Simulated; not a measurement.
Task: All-electron atom: neutral dubnium in [Rn] 5f14 6d3 7s2 (the NIST ground configuration). Method: scalar-relativistic Kohn-Sham, LDA (Slater exchange, VWN5 correlation), spin-polarised, spherical densities, finite nucleus; open shells are filled with parallel spins first (spin-orbit coupling, left out, can overturn this in heavy ions); Fermi nuclear charge, rms radius 5.96 fm (estimated from 0.836 A^(1/3) + 0.57 fm); hard spherical wall at 6 bohr; computed with a radial shooting solver on a logarithmic mesh with Libxc functionals. Some entries of the table are withheld. Estimate them.

| orbital | occ. | eigenvalue (eV) | <r> (bohr) | <1/r> (bohr^-1) |
|---|---|---|---|---|
| 1s down | 1 | -161511.1 | 0.01106 | 159.5 |
| 1s up | 1 | -161511.1 | 0.01106 | 159.5 |
| 2s up | 1 | -31875.22 | 0.04638 | 37.70 |
| 2s down | 1 | -31875.17 | 0.04638 | 37.70 |
| 2p up | 3 | -24995.95 | 0.04521 | 28.72 |
| 2p down | 3 | -24995.91 | 0.04521 | 28.72 |
| 3s up | 1 | -8376.385 | 0.1203 | 13.65 |
| 3s down | 1 | -8376.369 | 0.1203 | 13.65 |
| 3p up | 3 | -6520.821 | 0.1279 | 11.19 |
| 3p down | 3 | -6520.804 | 0.1279 | 11.19 |
| 3d up | 5 | -5231.718 | 0.1173 | 10.19 |
| 3d down | 5 | -5231.688 | 0.1173 | 10.19 |
| 4s up | 1 | -2294.451 | 0.2574 | 5.988 |
| 4s down | 1 | -2294.414 | 0.2574 | 5.988 |
| 4p up | 3 | -1691.955 | 0.2837 | 5.036 |
| 4p down | 3 | -1691.919 | 0.2837 | 5.036 |
| 4d up | 5 | -1201.006 | 0.2929 | 4.530 |
| 4d down | 5 | -1200.964 | 0.2929 | 4.530 |
| 4f up | 7 | -720.5236 | 0.2806 | 4.186 |
| 4f down | 7 | -720.4859 | 0.2806 | 4.186 |
| 5s up | 1 | -549.0240 | 0.5151 | 2.809 |
| 5s down | 1 | -548.9457 | 0.5151 | 2.809 |
| 5p up | 3 | -351.9566 | 0.5892 | 2.349 |
| 5p down | 3 | -351.8853 | 0.5892 | 2.349 |
| 5d up | 5 | -179.2305 | 0.6747 | 1.984 |
| 5d down | 5 | -179.1476 | 0.6745 | 1.985 |
| 6s up | 1 | -82.4106 | 1.112 | 1.206 |
| 6s down | 1 | -81.8951 | 1.108 | 1.210 |
| 6p up | 3 | -35.7807 | 1.421 | 0.9140 |
| 6p down | 3 | -34.7881 | 1.412 | 0.9210 |
| 5f up | 7 | -21.7972 | 0.9035 | 1.461 |
| 5f down | 7 | -21.5107 | 0.8979 | 1.467 |
| 7s up | 1 | -5.6289 | 2.891 | 0.4263 |
| 7s down | 1 | -4.3395 | 2.936 | 0.4184 |
| 6d up | 3 | -2.1571 | 2.365 | 0.5345 |
| 6d down | 0 | -0.7627 | 2.395 | 0.5305 |
| 7p up | 0 | 1.6044 | (1) | 0.3493 |
| 7p down | 0 | 2.5225 | (2) | 0.3422 |
| 6f up | 0 | 11.5501 | 3.747 | 0.2995 |
| 7d up | 0 | 11.6125 | 3.596 | 0.3848 |
| 7d down | 0 | 12.3338 | 3.585 | 0.3892 |
| 6f down | 0 | 12.3825 | 3.795 | 0.2931 |

Result: 
(1) 7p up <r> (bohr): 3.467
(2) 7p down <r> (bohr): 3.511

Cost: the calculation behind this needed 0.35 s of wall time on one thread (processor not recorded).
